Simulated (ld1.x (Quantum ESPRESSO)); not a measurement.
# Building the ultrasoft potential for cobalt (Co) (PBE, scalar-relativistic).

ld1.x (Quantum ESPRESSO) 7.5 input, shortened:

```
&input
   title='Co', zed=27., rel=1, dft='PBE', iswitch=3,
   config='[Ar] 3d7 4s2 4p0'
 /
 &inputp
   pseudotype=3, tm=.true., lloc=-1, rcloc=0.90,
   nlcc=.true., new_core_ps=.true., rcore=0.65,
   which_augfun='PSQ', rmatch_augfun=1.05
 /
6
3S  1  0   2.00   0.00  1.15  1.35  0.0
4S  2  0   2.00   0.00  1.15  1.35  0.0
3P  2  1   6.00   0.00  1.15  1.35  0.0
4P  3  1   0.00   0.00  1.15  1.35  0.0
3D  3  2   7.00   0.00  1.05  1.15  0.0
3D  3  2   0.00   3.10  1.05  1.15  0.0
 &test
   configts(1)='3s2 3p6 3d7 4s2 4p0'
 /
```

All-electron outer shells of the reference configuration (PBE, scalar-relativistic, ld1.x):

```
shell  level (eV)  outermost node (bohr)  outermost maximum (bohr)
   2s     -899.00                   0.08                      0.21
   2p     -769.94                      –                      0.17
   3s     -102.40                   0.31                      0.66
   3p      -65.64                   0.28                      0.68
   3d       -8.20                      –                      0.66
   4s       -5.47                   0.96                      2.32
   4p       -1.28                   1.05                      3.25
```

Problem. Is the overlap operator S = 1 + Σ q|β⟩⟨β| positive definite (Bessel basis up to 400 Ry)?

Solution. No: its lowest eigenvalue is -0.670, in the p channel, so the generalised eigenproblem breaks down once the basis is large enough.

Problem. Tests: 3s2 3p6 3d7 4s1 4p0; 3s2 3p6 3d7 4s0 4p0; 3s2 3p6 3d6 4s0 4p0; 3s1 3p6 3d7 4s2 4p0; 3s2 3p6 3d7 4s0 4p2; 3s2 3p5 3d7 4s2 4p0; 3s2 3p6 3d7 4s1 4p1. Which has the largest error in its energy relative to the reference configuration, and how large is it?

Solution. 3s2 3p6 3d7 4s0 4p2, with -71 meV (all-electron minus pseudo) on +8.98 eV.

The ghost test of this file was not conclusive. Its overlap operator is not positive definite in a basis up to 400 Ry (lowest eigenvalue p -0.67), so the file is unfit for use: the generalised eigenproblem breaks down once the basis is large enough, and its test numbers describe a broken file.

The calculation behind this took 1.9 s of wall time on one thread (processor not recorded).
